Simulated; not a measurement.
A made-up structure of C2H2BS, doublet:

```tsv
atom	x (Å)	y (Å)	z (Å)
C1	-0.4478	1.1478	0.0964
B2	1.1329	-2.9035	-0.2436
C3	0.5730	-1.4686	-0.1233
S4	0.0615	-0.1576	-0.0132
H5	-1.4527	1.4119	-0.2191
H6	0.1331	1.9701	0.5029
```

It is relaxed with PBE-D4/def2-SVP and then PBE0-D4/def2-TZVP. Atoms count as bonded within 1.22 times the sum of their covalent radii (H–H: 0.88 Å). The end point is not checked to be a true minimum.

Problem. Does its bonding change? (Judge from chemistry; the calculation decides.)

Solution. By the calculation: No: no bond forms or breaks.

Where it ends: The first stage lowers the energy by 5.14 eV in 14 steps. It ends as C₂H₂BS ([B][C][S][CH2]):
```xyz
6
angstrom
C -0.3781 1.1180 0.1156
B 0.5572 -2.7312 -0.4171
C 0.4923 -1.4176 -0.1418
S 0.8490 0.0696 0.3284
H -1.3305 0.8209 -0.3029
H -0.1899 2.1402 0.4177
```

Labels in which every atom is bracketed show which atoms are joined, not bond orders.

For scale, one of the runs: PBE0-D4/def2-TZVP relaxation, 142 basis functions, launched by `dft run in.yaml --threads 2 --pin off --events-out ev --progress --plain --max-ram 4352MiB`. Hardware: 2 CPU threads of an Arm Neoverse V1, shared host. Wall time about 34 s.
